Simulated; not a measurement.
Starting geometry of a relaxation: Cl2H6Si3 (intended: SMILES [SiH3][Si]([SiH3])(Cl)Cl), H6 moved onto Si3.

```xyz
11

Si     1.8196     0.9726    -0.3632
Si     0.2243    -0.5743    -0.5702
Si    -1.6228     0.1363     0.4611
Cl     0.8684    -2.3641     0.3035
Cl    -0.1849    -0.8895    -2.5987
H     -0.1703     0.1416     0.6878
H      3.0390     0.5091    -1.0413
H      2.0994     1.1926     1.0633
H     -2.6771    -0.8797     0.3276
H     -2.0676     1.3954    -0.1539
H     -1.3280     0.3600     1.8841
```
Charge 0, spin multiplicity 1.

### Question
Where does a relaxation with PBE0/def2-TZVP, restricted take it?

### Answer
After 41 energy evaluations the energy has fallen by 68.1 kcal/mol and it ends as a complex of Cl2H2Si2 + H4Si (closest contact Si2···H6 2.6 Å). Against the start: No longer counted as bonds: Si2–Si3 (2.23 → 3.87 Å), Si2–H6 (1.50 → 2.59 Å). Newly counted as bonds: Si2–H7 (3.05 → 1.76 Å). The end point (C1): minimum of the loosely bound pieces.

Final geometry:
```xyz
11

Si     2.7701     1.3311    -0.5654
Si     1.2535    -0.2898    -0.6709
Si    -2.2745     0.2442     0.8168
Cl     1.2147    -2.0835     0.3146
Cl     0.0063    -0.5360    -2.2808
H     -0.7978     0.4540     0.7276
H      2.8171    -0.0856    -1.4579
H      3.2398     0.4235     0.5705
H     -2.5836    -1.1630     0.4678
H     -2.9421     1.1704    -0.1294
H     -2.7036     0.5348     2.2072
```

Another start of this set ends 51.7 kcal/mol lower at this level (the intended structure, SMILES [SiH3][Si]([SiH3])(Cl)Cl; C2v). Distances between the pieces and their soft modes are only loosely converged. Bonds are judged by distance (1.2 times the sum of covalent radii, 1.32 for bridging hydrogen, 1.5 where pieces are held stiffly; atoms across a flat four-ring of two O, N, S or halogen bridges, and doubly bridged s-block atoms, are not joined).
